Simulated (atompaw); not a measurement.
## PBEsol PAW (atompaw) dataset for zinc, scalar-relativistic all-electron reference.

- Element: Zn
- Generator: atompaw 4.2.0.5
- Type: PAW
- Functional: PBEsol
- Relativity: scalar-relativistic
- Frozen core: [Ar] 3d10
- Valence charge: 2
- Reference configuration: 4s2 4p0
- Partial waves: 4s (bound): rc 1.60 bohr; 4s channel at 0.05 Ry: rc 2.10 bohr; 4p (bound, empty): rc 2.10 bohr; 4p channel at 3.95 Ry: rc 2.10 bohr
- Local potential: bessel scheme, radius 2.10 bohr
- Core correction: smooth core density matched at 1.25 bohr
- Augmentation charge: besselshape compensation charge, radius 2.05 bohr; PAW radius 2.10 bohr; waves and projectors: custom rrkj gramschmidtortho

All-electron outer shells of the reference configuration (PBEsol, scalar-relativistic, ld1.x):

```
shell  level (eV)  outermost node (bohr)  outermost maximum (bohr)
   3p      -83.26                   0.25                      0.59
   3d      -10.17                      –                      0.56
   4s       -6.00                   0.85                      2.09
   4p       -1.07                   0.92                      3.04
```

**Question.** Does this generation succeed?

**Answer.** No. atompaw 4.2.0.5 stopped with "atompaw: The overlap operator has at least one negative eigenvalue!": the overlap operator built from these waves and projectors is not positive definite.

Timing: the atompaw run behind this lasted 7.2 s of wall time on one thread (processor not recorded).
